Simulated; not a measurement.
Problem. Isoelectronic series with 48 electrons, each ion in its NIST ground configuration. Calculated with a radial shooting solver on a logarithmic mesh with Libxc functionals: Dirac Kohn-Sham, PBEsol, spin-unpolarised, spherical densities, point nucleus; open shells fill j = l - 1/2 first. Total energies (hartree) and mean radii <r> (bohr):

ion,configuration,E (hartree),4d5/2,4d3/2
Cd,[Kr] 4d10 5s2,-5593.43078,1.300,1.279
Ba8+,[Kr] 4d10 5s2,-8120.7705,0.7899,0.7809
Gd16+,[Kr] 4d10 4f2,-11193.9209,0.6004,0.5925
Hg32+,[Kr] 4d10 4f2,-19128.7924,0.4045,0.3968
Ra40+,[Kr] 4d10 4f2,-24095.6263,0.3484,0.3405
Cm48+,[Kr] 4d10 4f2,-29838.7337,0.3060,0.2978

Estimate the row of Hf24+ ([Kr] 4d10 4f2).

Solution. E (hartree) -14849.0590; 4d5/2 0.4827; 4d3/2 0.4751.

Cost: 7 timed runs behind this took 0.1 to 0.12 s of wall time each (median 0.11 s), on one thread (processor not recorded).
